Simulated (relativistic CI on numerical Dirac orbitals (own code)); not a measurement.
Fm LXXXVII: q coefficients and field-shift factors

Method of calculation: Dirac-Coulomb-Breit CI, separate exchange-only KLI orbitals for each configuration, derivatives by finite differences, unscaled Slater integrals, QED left out (own radial code, finite nucleus).

Configurations in the expansion (outside the closed core [Ne]): 3s2.3p2, 3s2.3p.3d, 3s.3p3, 3s2.3d2, 3p4, 3s.3p2.3d, 3p2.3d2, 3s.3p.3d2. Levels of other configurations are missing.

With x = (α/α₀)² − 1 an excitation energy changes as ω = ω₀ + qx; K = 2q/ω₀ is the relative enhancement. Terms are leading LS components, so labels can repeat. The field-shift factor is F = δν/δ⟨r²⟩ for the transition from the lowest level.

Lowest level 3s2.3p2 3P_0.

```
          Level  ω₀ (cm⁻¹)   q (cm⁻¹)  F (GHz/fm²)
   3s2.3p2 3P_1   12846238  1.971e+07       -15800
   3s2.3p2 1D_2   12946009  1.968e+07       -15900
   3s.3p3 3P°_2   15243770  2.063e+07      -102000
3s2.3p.3d 3F°_2   15480489  1.994e+07       -19400
   3s.3p3 1P°_1   15481624   2.04e+07       -73200
3s2.3p.3d 3D°_1   16154037  2.036e+07       -49100
 3s.3p2.3d 3D_1   17930214  2.092e+07      -106000
 3s.3p2.3d 3D_2   18025301  2.094e+07      -106000
3s2.3p.3d 3P°_2   18336676  2.273e+07       -15900
3s2.3p.3d 3F°_3   18367800  2.274e+07       -15200
 3s.3p2.3d 3D_3   20737824  2.371e+07      -106000
 3s.3p2.3d 3D_2   20915566  2.377e+07      -106000
   3s2.3p2 3P_2   25899079  3.948e+07       -32600
   3s2.3p2 1S_0   26141210   3.95e+07       -32600
   3s.3p3 3D°_2   27942804   4.03e+07      -116000
   3s.3p3 3D°_3   28190761  4.033e+07      -117000
   3s.3p3 3P°_0   28265844  4.019e+07       -98900
   3s.3p3 1D°_2   28411212  4.006e+07       -79800
3s2.3p.3d 3P°_1   28461061  4.013e+07       -87300
   3s.3p3 3P°_1   28658955  4.041e+07      -121000
3s2.3p.3d 3F°_3   28811784  3.979e+07       -36100
3s2.3p.3d 3P°_0   28961038      4e+07       -54900
3s2.3p.3d 3P°_1   28974114  4.009e+07       -67400
```

At this charge energies of transitions that change n are usually good to better than 1 %, and those within a shell (Δn = 0) to a few per cent.

Question: Which transition from the lowest level has the largest |K|?

Answer: 3s2.3p2 3P_1 at 12846238 cm⁻¹, K = 3.07.
